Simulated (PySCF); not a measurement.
## ECD: `O=CO[C@@H]1[C@@H](O)[C@H]1F`, C4H5FO3

Cartesian coordinates in Å; atom numbers follow the order of the lines, from 1:
```xyz
13

O     0.6492   -2.3830   -1.4804
C     1.4639   -1.5514   -1.2204
O     1.2747   -0.4442   -0.5106
C    -0.0206   -0.2060   -0.0129
C    -0.5249    1.2204    0.0237
O    -1.8328    1.5264   -0.2683
C    -0.1340    0.5239    1.2987
F    -1.1423    0.1247    2.1250
H     2.5190   -1.5788   -1.5351
H    -0.7213   -1.0098   -0.2158
H     0.1425    1.9895   -0.3436
H    -2.4234    0.9780    0.2646
H     0.7456    0.8109    1.8575
```

The calculation used PySCF 2.14.0, TDDFT BHandHLYP/def2-SVPD circular dichroism and optical rotation, one conformer, gas phase. Geometry: GFN2-xTB.

The molecule is flexible and this is one conformer; a measurement averages over conformers. States above about 9.2 eV (minus the energy of the highest occupied orbital) lie near or above the ionisation threshold and depend on the basis.

(1) Assign R or S to each stereocentre.

(2) Which excitations and rotatory strengths does the calculation give?

Answers

(1) C4 R, C5 R, C7 R.

(2) Rotatory strengths R in 10⁻⁴⁰ esu² cm², velocity form and length form (origin at the centre of mass); f in length form.
```
state  E (eV)  λ (nm)      f  R (velocity)  R (length)                                    main
    1    6.20     200  0.002          -0.3        -0.4    HOMO−2→LUMO 0.69, HOMO−2→LUMO+1 0.19
    2    7.11     174  0.008          -4.3        -4.6        HOMO→LUMO+1 0.60, HOMO→LUMO 0.21
    3    7.69     161  0.166          +3.0        +2.5        HOMO→LUMO 0.62, HOMO→LUMO+1 0.23
    4    7.86     158  0.002          -2.3        -1.2    HOMO−1→LUMO+1 0.52, HOMO−1→LUMO 0.16
    5    8.05     154  0.014          -8.2        -7.3      HOMO→LUMO+2 0.50, HOMO→LUMO+3 0.31
    6    8.43     147  0.001          -3.7        -3.8      HOMO→LUMO+5 0.26, HOMO→LUMO+2 0.24
    7    8.68     143  0.022          +4.4        +4.7    HOMO−1→LUMO 0.61, HOMO−1→LUMO+1 0.15
    8    8.82     141  0.014         -14.3       -13.1                        HOMO→LUMO+4 0.79
    9    8.89     139  0.010         +22.0       +19.9  HOMO−1→LUMO+2 0.58, HOMO−1→LUMO+3 0.25
   10    9.00     138  0.018          +0.1        +0.4      HOMO→LUMO+5 0.24, HOMO→LUMO+3 0.24
   11    9.13     136  0.016          -3.4        -3.6  HOMO−2→LUMO+2 0.31, HOMO−1→LUMO+3 0.18
   12    9.35     133  0.007          +4.3        +5.5                      HOMO−1→LUMO+5 0.31
   13    9.41     132  0.006          +9.5       +10.9    HOMO−4→LUMO 0.46, HOMO−4→LUMO+1 0.14
   14    9.44     131  0.006          +7.2        +7.6      HOMO→LUMO+6 0.34, HOMO→LUMO+5 0.19
   15    9.54     130  0.004          -0.3        -0.1                      HOMO−1→LUMO+4 0.76
   16    9.68     128  0.057         +19.4       +20.7     HOMO−3→LUMO 0.24, HOMO→LUMO+10 0.19
```

Among the states computed, the strongest CD band (largest |R|) is state 9. The largest dissymmetry factor in size, g = 4R/(D+G), with D and G the electric and magnetic dipole strengths, is -0.045 for state 6 (velocity form, f = 0.001), among bands with |R| over 0.5. The mirror image has the same energies and oscillator strengths and all R with the opposite sign.

Time and hardware: the PySCF run behind this (13 atoms in its input) took 72 s on one thread of Arm Neoverse V1, with a peak memory of 0.87 GiB. The host was shared with other jobs, which can slow a run.
